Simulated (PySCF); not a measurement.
## Correlation energy of Rn⁺ (radon, charge +1)

[Xe] 4f14 5d10 6s1 6p6, 2S determinant (an excited configuration). All numbers are calculated (PySCF 2.14, scalar relativity by spin-free X2C-1e, in ANO-R2). Frozen: [Xe] 4f14 5d10; 7 electrons correlated.

| level | correlation energy (mhartree) |
| --- | --- |
| CCSD | -237.48 |
| (T) | -23.62 |
| CCSD(T) | -261.10 |

Diagnostics: T1 = 0.021, D1 = 0.0524, largest double amplitude 0.284.

A double-excitation amplitude exceeds 0.15, a sign of near-degeneracy.

Cost of the coupled-cluster step: about 5 core-seconds, for 7 correlated electrons.

Iterations:

```
CC2 = 0
CCSD nocc = (np.int64(4), np.int64(3)), nmo = (45, 45)
frozen orbitals [[0, 1, 2, 3, 4, 5, 6, 7, 8, 9, 10, 11, 12, 13, 14, 15, 16, 17, 18, 19, 20, 21, 22, 23, 24, 25, 26, 27, 28, 29, 30, 31, 32, 33, 34, 35, 36, 37, 38], [0, 1, 2, 3, 4, 5, 6, 7, 8, 9, 10, 11, 12, 13, 14, 15, 16, 17, 18, 19, 20, 21, 22, 23, 24, 25, 26, 27, 28, 29, 30, 31, 32, 33, 34, 35, 36, 37, 38]]
max_cycle = 100
direct = 0
conv_tol = 1e-08
conv_tol_normt = 1e-06
diis_space = 8
diis_start_cycle = 0
Init t2, MP2 energy = -0.155748332393209
Init E_corr(UCCSD) = -0.155748332393902
cycle = 1  E_corr(UCCSD) = -0.18944119112719  dE = -0.0336928587  norm(t1,t2) = 0.183011
cycle = 2  E_corr(UCCSD) = -0.208458146239655  dE = -0.0190169551  norm(t1,t2) = 0.128305
cycle = 3  E_corr(UCCSD) = -0.24024436937052  dE = -0.0317862231  norm(t1,t2) = 0.0858974
cycle = 4  E_corr(UCCSD) = -0.225304365258282  dE = 0.0149400041  norm(t1,t2) = 0.0248497
cycle = 5  E_corr(UCCSD) = -0.222886550285164  dE = 0.00241781497  norm(t1,t2) = 0.0388225
cycle = 6  E_corr(UCCSD) = -0.236980531420527  dE = -0.0140939811  norm(t1,t2) = 0.0454234
cycle = 7  E_corr(UCCSD) = -0.238245034917077  dE = -0.0012645035  norm(t1,t2) = 0.00302077
cycle = 8  E_corr(UCCSD) = -0.237304782812453  dE = 0.000940252105  norm(t1,t2) = 0.0026689
cycle = 9  E_corr(UCCSD) = -0.23750965795358  dE = -0.000204875141  norm(t1,t2) = 0.000828387
cycle = 10  E_corr(UCCSD) = -0.237495636944891  dE = 1.40210087e-05  norm(t1,t2) = 0.000330707
cycle = 11  E_corr(UCCSD) = -0.237482958408506  dE = 1.26785364e-05  norm(t1,t2) = 6.93201e-05
cycle = 12  E_corr(UCCSD) = -0.237484150076807  dE = -1.1916683e-06  norm(t1,t2) = 8.84195e-06
cycle = 13  E_corr(UCCSD) = -0.237484126691398  dE = 2.33854082e-08  norm(t1,t2) = 4.90998e-07
cycle = 14  E_corr(UCCSD) = -0.23748410784155  dE = 1.88498487e-08  norm(t1,t2) = 1.17774e-07
cycle = 15  E_corr(UCCSD) = -0.237484108995699  dE = -1.15414941e-09  norm(t1,t2) = 1.81639e-08
UCCSD converged
E(UCCSD) = -23555.58417520926  E_corr = -0.2374841089956991
UCCSD(T) correction = -0.0236200611264758
```
